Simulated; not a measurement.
Reactions of CH8BGeN (`B[N](C)[GeH3]`).

Gas-phase electronic energies from the program, PBE0-D4/def2-TZVP geometries. CCSD(T)/CBS adds triple-zeta CCSD(T) − MP2 to the extrapolated MP2 energy (def2 sets, frozen cores). This one scheme is used for every species. Functionals use def2-TZVPP. def2 core potentials past Kr. For Ge, Sn outer-core shells are correlated without core-valence functions, which leaves a few kJ/mol of doubt a bond. Scalar relativity is left out up to krypton. One conformer a species, not always the lowest. Close contacts that the SMILES don't draw, and that count in the energies: Cl···B 2.10 Å in `[BH2][SnH2][CH2]Cl`.

```
                                                                             reaction  r2SCAN-D4 (kJ/mol)  PBE0-D4 (kJ/mol)  PBE-D4 (kJ/mol)  MP2/CBS(def2) (kJ/mol)  CCSD(T)/CBS(def2) (kJ/mol)
                                     `B[N](C)[GeH3]` + `OCO` → `BOCO` + `C[NH][GeH3]`                  17                20               21                      21                          19
                           `B[N](C)[GeH3]` + `B1O[SiH2]1` → `[GeH3][SiH]1BO1` + `BNC`                 -32               -36              -40                     -16                         -21
                `B[N](C)[GeH3]` + `O[Si](F)(Cl)Cl` → `F[Si](Cl)(Cl)[O][GeH3]` + `BNC`                 -49               -48              -45                     -43                         -46
                  `B[N](C)[GeH3]` + `[CH3][AlH][CH3]` → `[CH3][AlH][GeH3]` + `BN(C)C`                  27                20               17                      42                          32
`B[N](C)[GeH3]` + `[SiH3][SnH2][CH2]Cl` → `[BH2][SnH2][CH2]Cl` + `C[N]([SiH3])[GeH3]`                 133               134              133                     125                         132
                   `B[N](C)[GeH3]` + `N=C([SiH3])S` → `BSC(=N)[SiH3]` + `C[NH][GeH3]`                  58                56               56                      60                          60
                           `B[N](C)[GeH3]` + acetic acid → `BOC(C)=O` + `C[NH][GeH3]`                  52                54               57                      53                          50
                                 `B[N](C)[GeH3]` + `C1CC1` → `BC1CC1` + `C[NH][GeH3]`                 126               126              127                     128                         128
                          `B[N](C)[GeH3]` + `CO[SiH2]S` → `CO[SiH2][S][GeH3]` + `BNC`                 -61               -65              -63                     -56                         -54
                             `B[N](C)[GeH3]` + `CC(N)=O` → `BNC(C)=O` + `C[NH][GeH3]`                  43                42               45                      43                          40
```

Largest T1 diagnostic: 0.017, for `B1O[SiH2]1`.

Wall times of runs on species here (6 to 13 atoms): PBE-D4/def2-TZVPP single point (25 runs), 0.8 to 18 s each on 2 to 4 threads, plus one NVIDIA H100 GPU for 2 of the runs; r2SCAN-D4/def2-TZVPP single point (25 runs), 1.4 to 14 s each on 2 to 4 threads, plus one NVIDIA H100 GPU for 2 of the runs; PBE0-D4/def2-TZVP relaxation (25 runs), 4.7 s to 4 min each on 2 to 4 threads, plus one NVIDIA H100 GPU for 4 of the runs; PBE0-D4/def2-TZVP vibrational analysis (20 runs), 28 s to 9.5 min each on 2 to 4 threads, plus one NVIDIA H100 GPU for 3 of the runs. They ran on various AMD EPYC, Arm Neoverse and Intel Xeon processors (where recorded). Some hosts and some GPUs were shared with other jobs. The program was a development build.
